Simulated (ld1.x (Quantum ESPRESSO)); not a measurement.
neon (Ne): ultrasoft pseudisation with PW91, scalar-relativistic reference atom.

Input for ld1.x (Quantum ESPRESSO) 7.5:

```
&input
   title='Ne', zed=10., rel=1, dft='PW91', iswitch=3,
   config='[He] 2s2 2p6',
   nld=2, rlderiv=1.15, eminld=-5.0, emaxld=5.0, deld=0.02
 /
 &inputp
   pseudotype=3, tm=.true., lloc=-2, rcloc=1.00,
   nlcc=.true., new_core_ps=.true.,
   file_pseudopw='Ne.UPF', file_wfcaegen='ae.wfc', file_wfcncgen='nc.wfc', file_beta='beta', file_chi='chi', file_wfcusgen='us.wfc'
 /
4
2S  1  0   2.00   0.00  0.35  0.50  0.0
2S  1  0   0.00  -1.95  0.35  0.50  0.0
2P  2  1   6.00   0.00  0.95  1.05  0.0
2P  2  1   0.00   1.35  0.95  1.05  0.0
 &test
   configts(1)='2s2 2p6'
 /
```

Command:

```bash
ld1.x < Ne.in > Ne.out
```

Resulting log (shortened: banner, matrices, multipoles, cross overlaps and the repeated all-electron block are left out):

```
Program LD1 v.7.5
     --------------------------- All-electron run ----------------------------

     Ne
     scalar relativistic calculation

     atomic number is 10.00
     dft =PW91   lsd =0 sic =0 latt =0  beta=0.20 tr2=1.0E-14
     Exchange-correlation= PW91
                           (   1   4   2   2   0   0   0)
     mesh =1113 r(mesh) =  99.22747 a.u. xmin = -7.00 dx = 0.01250
     1 Ry =  13.60569312 eV, c = 137.03599908

     n l     nl                  e(Ry)          e(Ha)          e(eV)
     1 0     1S 1( 2.00)       -61.1003       -30.5501      -831.3117
     2 0     2S 1( 2.00)        -2.6793        -1.3397       -36.4541
     2 1     2P 1( 6.00)        -0.9875        -0.4938       -13.4357

     final scf error:  5.4E-15 reached in  23 iterations

     Etot =    -258.188144 Ry,    -129.094072 Ha,   -3512.828658 eV

     Ekin =     258.108380 Ry,     129.054190 Ha,    3511.743407 eV
     Encl =    -623.236298 Ry,    -311.618149 Ha,   -8479.561808 eV
     Eh   =     131.893245 Ry,      65.946622 Ha,    1794.499011 eV
     Exc  =     -24.953471 Ry,     -12.476735 Ha,    -339.509268 eV

     normalization and overlap integrals

     s(1S/1S) =  1.000000  <r> =   0.1579  <r2> =    0.0337  r(max) =   0.1025
     s(2S/2S) =  1.000000  <r> =   0.8971  <r2> =    0.9833  r(max) =   0.6770
     s(2P/2P) =  1.000000  <r> =   0.9807  <r2> =    1.2976  r(max) =   0.6203

     ------------------------ End of All-electron run ------------------------

     --------------------- Generating US pseudopotential ---------------------

      Generating local potential from pseudized AE potential:
      Matching radius rcloc =   1.0000
      Enforcing V''(0)=0 (lloc=-2)

      Local pseudo, rcloc= 0.997 Estimated cut-off energy=    31.61 Ry

      Computing core charge for nlcc:

       r > 0.24 : true rho core
      Core charge pseudized with two Bessel functions
      Integrated core pseudo-charge :   1.51

      Wfc   2S  rcut= 0.349  Using Troullier-Martins method
      Wfc-us  2S rcutus= 0.495  Estimated cut-off energy=   167.26 Ry

      Wfc   2S  rcut= 0.349  Using Troullier-Martins method
      Wfc-us  2S rcutus= 0.495  Estimated cut-off energy=   168.14 Ry

      Wfc   2P  rcut= 0.949  Using Troullier-Martins method
      Wfc-us  2P rcutus= 1.049  Estimated cut-off energy=    70.94 Ry

      Wfc   2P  rcut= 0.949  Using Troullier-Martins method
      Wfc-us  2P rcutus= 1.049  Estimated cut-off energy=    87.36 Ry

     ------------------- End of pseudopotential generation -------------------

     Computing logarithmic derivative in   1.15164
     Computing logarithmic derivative in   1.15164
     Computing the partial wave expansion
     R is outside the sphere for l=    0 j= 0.00
     R is outside the sphere for l=    0 j= 0.00
     R is outside the sphere for l=    1 j= 0.00
     R is outside the sphere for l=    1 j= 0.00

     ---------------------- Testing the pseudopotential ----------------------

     Ne
     scalar relativistic calculation

     atomic number is 10.00   valence charge is  8.00
     dft =PW91   lsd =0 sic =0 latt =0  beta=0.20 tr2=1.0E-14
     mesh =1113 r(mesh) =  99.22747 xmin = -7.00 dx = 0.01250

     n l     nl             e AE (Ry)        e PS (Ry)    De AE-PS (Ry)
     1 0     2S   1( 2.00)       -2.67932       -2.67934        0.00002
     2 1     2P   1( 6.00)       -0.98750       -0.98751        0.00001

     eps = 4.1E-15  iter =  4

     Etot =    -258.188144 Ry,    -129.094072 Ha,   -3512.828658 eV
     Etotps =   -76.774425 Ry,     -38.387212 Ha,   -1044.569265 eV

     Ekin =      34.845795 Ry,      17.422897 Ha,     474.101188 eV
     Encl =    -145.574513 Ry,     -72.787256 Ha,   -1980.642144 eV
     Ehrt =      61.987761 Ry,      30.993881 Ha,     843.386456 eV
     Ecxc =     -19.536197 Ry,      -9.768099 Ha,    -265.803502 eV
     (Ecc =      -6.860795 Ry,      -3.430397 Ha,     -93.345868 eV)
     Epseu=      -8.497271 Ry,      -4.248636 Ha,    -115.611263 eV

     ---------------------- End of pseudopotential test ----------------------
```

The ghost test of this file was not conclusive. Its overlap operator is not positive definite in a basis up to 400 Ry (lowest eigenvalue s -0.58), so the file is unfit for use: the generalised eigenproblem breaks down once the basis is large enough, and its test numbers describe a broken file.

Generation and configuration tests took about 1.1 s on one core of a shared server CPU.
